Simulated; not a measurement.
Program: an electronic-structure code.

input.yaml

```yaml
crystal:
  periodic: [false, false, false]
  atoms:
    - { symbol: O, position_ang: [0.099314, -1.104407, 0.733784] }
    - { symbol: Sn, position_ang: [-0.253375, 0.491656, -0.284238] }
    - { symbol: H, position_ang: [1.009288, -1.448262, 0.785187] }
    - { symbol: H, position_ang: [-1.902712, 0.81576, -0.170867] }
    - { symbol: H, position_ang: [0.249314, -1.004407, 0.733784] }
total_charge: 1
magnetization:
  spin_polarized: true
basis:
  gaussian: { orbitals: def2-SVP }
hamiltonian:
  xc: r2scan
md:
  timestep: 1.0
  n_steps: 25
  ensemble: nvt_nose_hoover
  temperature: 3000.0
  initial_velocities: maxwell_boltzmann
  seed: 735687
  nose_hoover: { tau: 3.0, chain_length: 1 }
```

Command:

```bash
$ dft run input.yaml --threads 1 --pin off --max-ram 2048MiB --backend cpu --events-out ev --progress --plain --runs-dir out
```

**Question.** What happens when this is run, and what is wrong with the input?

**Answer.** The last atom was typed 0.18 Å from the first. The program accepted the input, but its numbers aren't properties of this system. The calculation hadn't finished when its time ran out.

```
md step     0: t =     0.00 fs  T =  3000.0 K  F+E_penalty+E_count = -7631.44560198 eV  E_kin = 1.163340 eV  conserved = -7630.28226199 eV  (38 SCF iters)
md step     1: t =     1.00 fs  T =     0.0 K  F+E_penalty+E_count = -7911.45359474 eV  E_kin = 0.000000 eV  conserved = 1174.60497626 eV  (104 SCF iters)
md step     2: t =     2.00 fs  T =     0.0 K  F+E_penalty+E_count = -7911.58833547 eV  E_kin = 0.000000 eV  conserved = 1174.60640959 eV  (51 SCF iters)
md step     3: t =     3.00 fs  T =     0.0 K  F+E_penalty+E_count = -7911.72889492 eV  E_kin = 0.000000 eV  conserved = 1174.60776121 eV  (51 SCF iters)
md step     4: t =     4.00 fs  T =     0.0 K  F+E_penalty+E_count = -7911.87492204 eV  E_kin = 0.000000 eV  conserved = 1174.60902567 eV  (51 SCF iters)
md step     5: t =     5.00 fs  T =     0.0 K  F+E_penalty+E_count = -7912.02604247 eV  E_kin = 0.000000 eV  conserved = 1174.61018301 eV  (51 SCF iters)
md step     6: t =     6.00 fs  T =     0.0 K  F+E_penalty+E_count = -7912.18179991 eV  E_kin = 0.000000 eV  conserved = 1174.61119803 eV  (51 SCF iters)
md step     7: t =     7.00 fs  T =     0.0 K  F+E_penalty+E_count = -7912.34159438 eV  E_kin = 0.000000 eV  conserved = 1174.61202182 eV  (50 SCF iters)
md step     8: t =     8.00 fs  T =     0.0 K  F+E_penalty+E_count = -7912.50462752 eV  E_kin = 0.000000 eV  conserved = 1174.61259373 eV  (50 SCF iters)
md step     9: t =     9.00 fs  T =     0.0 K  F+E_penalty+E_count = -7912.66985673 eV  E_kin = 0.000000 eV  conserved = 1174.61284360 eV  (50 SCF iters)
md step    10: t =    10.00 fs  T =     0.0 K  F+E_penalty+E_count = -7912.83595932 eV  E_kin = 0.000000 eV  conserved = 1174.61269534 eV  (49 SCF iters)
md step    11: t =    11.00 fs  T =     0.0 K  F+E_penalty+E_count = -7913.00131353 eV  E_kin = 0.000000 eV  conserved = 1174.61207382 eV  (47 SCF iters)
md step    12: t =    12.00 fs  T =     0.0 K  F+E_penalty+E_count = -7913.16400695 eV  E_kin = 0.000000 eV  conserved = 1174.61091286 eV  (47 SCF iters)
md step    13: t =    13.00 fs  T =     0.0 K  F+E_penalty+E_count = -7913.32188063 eV  E_kin = 0.000000 eV  conserved = 1174.60916534 eV  (47 SCF iters)
md step    14: t =    14.00 fs  T =     0.0 K  F+E_penalty+E_count = -7913.47261551 eV  E_kin = 0.000000 eV  conserved = 1174.60681753 eV  (284 SCF iters)
md step    15: t =    15.00 fs  T =     0.0 K  F+E_penalty+E_count = -7913.61387075 eV  E_kin = 0.000000 eV  conserved = 1174.60390061 eV  (55 SCF iters)
md step    16: t =    16.00 fs  T =     0.0 K  F+E_penalty+E_count = -7913.74346990 eV  E_kin = 0.000000 eV  conserved = 1174.60050186 eV  (45 SCF iters)
md step    17: t =    17.00 fs  T =     0.0 K  F+E_penalty+E_count = -7913.85962283 eV  E_kin = 0.000000 eV  conserved = 1174.59676550 eV  (45 SCF iters)
md step    18: t =    18.00 fs  T =     0.0 K  F+E_penalty+E_count = -7913.96114223 eV  E_kin = 0.000000 eV  conserved = 1174.59288213 eV  (45 SCF iters)
md step    19: t =    19.00 fs  T =     0.0 K  F+E_penalty+E_count = -7914.04760826 eV  E_kin = 0.000000 eV  conserved = 1174.58906589 eV  (44 SCF iters)
md step    20: t =    20.00 fs  T =     0.0 K  F+E_penalty+E_count = -7914.11943402 eV  E_kin = 0.000000 eV  conserved = 1174.58552015 eV  (43 SCF iters)
md step    21: t =    21.00 fs  T =     0.0 K  F+E_penalty+E_count = -7914.17779669 eV  E_kin = 0.000000 eV  conserved = 1174.58240453 eV  (53 SCF iters)
md step    22: t =    22.00 fs  T =     0.0 K  F+E_penalty+E_count = -7914.22444630 eV  E_kin = 0.000000 eV  conserved = 1174.57981184 eV  (53 SCF iters)
md step    23: t =    23.00 fs  T =     0.0 K  F+E_penalty+E_count = -7914.26143820 eV  E_kin = 0.000000 eV  conserved = 1174.57776265 eV  (51 SCF iters)
md step    24: t =    24.00 fs  T =     0.0 K  F+E_penalty+E_count = -7914.29085921 eV  E_kin = 0.000000 eV  conserved = 1174.57621722 eV  (52 SCF iters)
Error: SIGTERM received: run cancelled behind 403 evaluations of the mean field
```

Time and hardware: the r2SCAN/def2-SVP dynamics run behind this (5 atoms in its input) was stopped at its time limit after 90 s of wall time on one thread of Arm Neoverse V2, with a peak memory of 0.14 GiB. The host was shared, and the program was a development build.
